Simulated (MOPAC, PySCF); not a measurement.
C3H7N, SMILES `C=CCN`, neutral singlet in the gas phase. 

Z-matrix (Å, degrees):
```
C
C 1 1.3273
H 2 1.0825 1 121.98
H 2 1.0847 3 116.78 1 179.73
H 1 1.0882 2 119.41 3 -0.45
C 1 1.5016 5 115.78 2 178.30
H 6 1.0927 1 109.55 5 177.47
H 6 1.0940 7 106.66 1 119.03
N 6 1.4680 7 108.32 8 115.29
H 9 1.0141 6 110.57 7 -172.87
H 9 1.0143 10 106.72 6 119.43
```
Charge 0, multiplicity 1.

All levels are single points at this geometry (B3LYP-D3(BJ)/def2-TZVP); Pople sets use spherical d functions. Orbital energies aren't observables, and empty levels follow the basis.

B3LYP/6-311+G** in PySCF gives dipole (D) = 1.25.

**Question.** Estimate the dipole (D) from each of these levels: B3LYP-D3(BJ)/def2-TZVP in PySCF; PBE-D3(BJ)/def2-TZVP in PySCF; B3LYP/3-21G in PySCF; M06-2X/6-31G* in PySCF; AM1 in MOPAC.

**Answer.** 
```json
[
 {"level": "B3LYP-D3(BJ)/def2-TZVP in PySCF", "dipole (D)": "1.15"},
 {"level": "PBE-D3(BJ)/def2-TZVP in PySCF", "dipole (D)": "1.07"},
 {"level": "B3LYP/3-21G in PySCF", "dipole (D)": "1.39"},
 {"level": "M06-2X/6-31G* in PySCF", "dipole (D)": "1.34"},
 {"level": "AM1 in MOPAC", "dipole (D)": "1.55"}
]
```
